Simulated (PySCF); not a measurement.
**`NC(=O)[C@@H]1CC[S@](=O)O1`, C4H7NO3S**

Molfile (atoms numbered from 1):
```
C4H7NO3S
     RDKit          3D

 16 16  0  0  0  0  0  0  0  0999 V2000
    1.7140    0.6007   -0.8537 N   0  0  0  0  0  0  0  0  0  0  0  0
    1.5401   -0.1592    0.2349 C   0  0  0  0  0  0  0  0  0  0  0  0
    2.3269   -1.0041    0.6071 O   0  0  0  0  0  0  0  0  0  0  0  0
    0.2262    0.0568    1.0101 C   0  0  2  0  0  0  0  0  0  0  0  0
   -0.8149   -0.9879    0.5863 C   0  0  0  0  0  0  0  0  0  0  0  0
   -1.4237   -0.4376   -0.6878 C   0  0  0  0  0  0  0  0  0  0  0  0
   -1.4080    1.4179   -0.4744 S   0  0  0  0  0  4  0  0  0  0  0  0
   -0.6779    1.9048   -1.6371 O   0  0  0  0  0  0  0  0  0  0  0  0
   -0.3622    1.3221    0.8061 O   0  0  0  0  0  0  0  0  0  0  0  0
    1.0327    1.2768   -1.1818 H   0  0  0  0  0  0  0  0  0  0  0  0
    2.5707    0.4944   -1.3715 H   0  0  0  0  0  0  0  0  0  0  0  0
    0.4639   -0.0266    2.0758 H   0  0  0  0  0  0  0  0  0  0  0  0
   -1.5753   -1.0749    1.3645 H   0  0  0  0  0  0  0  0  0  0  0  0
   -0.3452   -1.9603    0.4430 H   0  0  0  0  0  0  0  0  0  0  0  0
   -0.8264   -0.6534   -1.5717 H   0  0  0  0  0  0  0  0  0  0  0  0
   -2.4485   -0.7607   -0.8478 H   0  0  0  0  0  0  0  0  0  0  0  0
  1  2  1  0
  2  3  2  0
  2  4  1  0
  4  5  1  0
  5  6  1  0
  6  7  1  0
  7  8  2  0
  7  9  1  1
  9  4  1  0
  1 10  1  0
  1 11  1  0
  4 12  1  1
  5 13  1  0
  5 14  1  0
  6 15  1  0
  6 16  1  0
M  END
```

Computed with TDDFT CAM-B3LYP/def2-SVPD circular dichroism and optical rotation, one conformer, gas phase in PySCF. Geometry: GFN2-xTB.

The molecule is flexible and this is one conformer; a measurement averages over conformers.

(1) Draw the ECD and absorption spectra from the lowest 16 states, each a Gaussian of half-width 0.2 eV at 1/e height.

Results:

(1) 
| E (eV) | λ (nm) | Δε (L mol⁻¹ cm⁻¹) | ε (L mol⁻¹ cm⁻¹) |
| --- | --- | --- | --- |
| 5.05 | 246 | +0.01 | 0.965 |
| 5.15 | 241 | +0.12 | 9.24 |
| 5.25 | 236 | +0.71 | 54.5 |
| 5.35 | 232 | +2.60 | 202 |
| 5.45 | 228 | +6.13 | 494 |
| 5.55 | 223 | +9.95 | 858 |
| 5.65 | 220 | +12.02 | 1130 |
| 5.75 | 216 | +11.00 | 1110 |
| 5.85 | 212 | +7.18 | 750 |
| 5.95 | 208 | +3.09 | 329 |
| 6.05 | 205 | +0.79 | 92.6 |
| 6.15 | 202 | -0.29 | 38.6 |
| 6.25 | 198 | -2.30 | 127 |
| 6.35 | 195 | -7.50 | 407 |
| 6.45 | 192 | -14.73 | 801 |
| 6.55 | 189 | -17.47 | 967 |
| 6.65 | 186 | -12.21 | 773 |
| 6.75 | 184 | -4.25 | 651 |
| 6.85 | 181 | +0.25 | 1090 |
| 6.95 | 178 | +0.88 | 2130 |
| 7.05 | 176 | +3.88 | 3450 |
| 7.15 | 173 | +16.09 | 4660 |
| 7.25 | 171 | +32.59 | 5280 |
| 7.35 | 169 | +39.78 | 5230 |
| 7.45 | 166 | +30.87 | 5670 |
| 7.55 | 164 | +12.71 | 7610 |
| 7.65 | 162 | +0.02 | 10000 |
| 7.75 | 160 | +0.58 | 11500 |
| 7.85 | 158 | +6.21 | 11900 |
| 7.95 | 156 | +2.01 | 10700 |

Δε uses R in velocity form, ε uses f in length form. Only the states computed contribute, so the short-wavelength end is incomplete.

Cost: the PySCF run behind this (16 atoms in its input) took 2.7 min of wall time on one thread of Arm Neoverse V1, with a peak memory of 1.2 GiB. The host was shared, so the time is rough.
